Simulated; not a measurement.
Problem. Fm, configuration [Rn] 5f12 7p2 (not the ground configuration). Method: scalar-relativistic Kohn-Sham, r2SCAN, spin-unpolarised, spherical densities, finite nucleus; meta-GGA in the generalised Kohn-Sham scheme; Fermi nuclear charge, rms radius 5.89 fm (estimated from 0.836 A^(1/3) + 0.57 fm); computed with a radial shooting solver on a logarithmic mesh with Libxc functionals. Some entries of the table are withheld. Estimate them.

orbital  occ.  eigenvalue (eV)  <r^2> (bohr^2)
1s          2        -142714.6       0.0002050
2s          2        -27619.66        0.003025
2p          6        -22199.08        0.002845
3s          2        -7173.032         0.01941
3p          6        -5692.479         0.02160
3d         10        -4566.592         0.01816
4s          2        -1923.571         0.08797
4p          6        -1440.389             (1)
4d         10        -1009.171          0.1138
4f         14        -573.7569          0.1078
5s          2        -444.7627          0.3615
5p          6        -290.8198             (2)
5d         10              (3)             (4)
6s          2         -64.9651           1.770
6p          6              (5)           2.869
5f         12          -8.7575           1.535
7p          2          -2.2651           34.57

Solution. 
(1) 4p <r^2> (bohr^2): 0.1051
(2) 5p <r^2> (bohr^2): 0.4659
(3) 5d eigenvalue (eV): -142.9541
(4) 5d <r^2> (bohr^2): 0.6287
(5) 6p eigenvalue (eV): -29.5138

Timing: the calculation behind this took 0.19 s (wall time) on one thread (processor not recorded).
